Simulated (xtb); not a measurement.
Intended: CH$_{5}$AsGa (SMILES [CH3][Ga+][AsH2]), charge +1, singlet, geometry from GFN2-xTB (such geometries of metal compounds can be far from the true shape), atoms displaced at random by about 0.06 Å a coordinate, GFN2-xTB (xtb 6.7.1).

Here is a job for xtb.
```
$ xtb mol.xyz --gfn 2 --chrg 1 --uhf 0 --ohess --alpb benzzene --json

# file mol.xyz
8

Ga    -0.18059502     0.83035036    -0.62646404
C     -0.85887196     2.33801452    -1.73210237
H     -1.71424586     2.71596941    -1.21466231
H     -1.16198666     1.88336825    -2.77478574
H      0.11280604     3.03684584    -1.84353468
As     0.51210585    -1.22650732     0.97448781
H     -0.49068991    -2.22196297     0.16064739
H     -0.74103582    -0.81992841     1.78915855
```

The log (banner, timings and long lists left out):

```
   ID    Z sym.   atoms
    1   31 Ga     1
    2    6 C      2
    3    1 H      3-5, 7, 8
    4   33 As     6

           -------------------------------------------------
          |                Calculation Setup                |
           -------------------------------------------------

########################################################################
[ERROR] Program stopped due to fatal error
-2- Could not setup defaults
-1- solv_model_loadInternalParam: solvent: 'benzzene' is not parametrized
########################################################################
```

Task: Why isn't this the intended calculation, and what should change?

Result: The solvent name is misspelt. The program stops before any SCF cycle: `-1- solv_model_loadInternalParam: solvent: 'benzzene' is not parametrized`. Mend: a solvent from the ALPB list, or none as in the mended run.
```diff
-$ xtb mol.xyz --gfn 2 --chrg 1 --uhf 0 --ohess --alpb benzzene --json
+$ xtb mol.xyz --gfn 2 --chrg 1 --uhf 0 --ohess --json
```
The mended run converges to -7.81920 Eh.
